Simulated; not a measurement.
Results of a calculation; reference values are marked as such.
All-electron atom: neutral arsenic in [Ar] 3d10 4s2 4p2 4d1 (not the ground configuration).

Level of theory: non-relativistic Kohn-Sham, PBEsol, spin-polarised, spherical densities, point nucleus; open shells are filled with parallel spins first (a radial shooting solver on a logarithmic mesh with Libxc functionals).

Energy parts (Ry):
| part | energy |
|---|---|
| total | -4467.37058 |
| kinetic | 4464.28942 |
| electron-nucleus | -10678.87194 |
| Hartree | 1909.03102 |
| exchange-correlation | -161.81909 |

Orbitals (lengths in bohr, moments of r in powers of bohr):
orbital,occ.,eigenvalue (Ry),<r^4>
1s up,1,-847.8753,0.00002114
1s down,1,-847.8687,0.00002114
2s up,1,-106.6617,0.004373
2s down,1,-106.6583,0.004373
2p up,3,-95.45171,0.003063
2p down,3,-95.44561,0.003063
3s up,1,-13.88395,0.2948
3s down,1,-13.87550,0.2939
3p up,3,-10.10109,0.3573
3p down,3,-10.09120,0.3550
3d up,5,-3.46241,0.7819
3d down,5,-3.44655,0.7495
4s up,1,-1.41967,28.15
4s down,1,-1.27851,28.16
4p up,2,-0.72884,68.74
4p down,0,-0.58241,75.76
4d up,1,-0.05126,10030
5s up,0,-0.16344,3293
5p up,0,-0.08209,10950

The highest occupied level is 4d up at -0.697 eV. The configuration is held as typed, so some empty levels lie below it. The electron density at the nucleus is 2.468e+04 e/bohr^3. The density falls to 0.001 e/bohr^3 at r = 4.28 bohr. Virial ratio -V/T = 2.00069. Summed over all electrons, <r^2> = 101.8 bohr^2, which gives a Langevin (diamagnetic) susceptibility term of -80.6 x 10^-6 cm^3/mol.

The run behind this needed 0.23 s on one thread (processor not recorded).
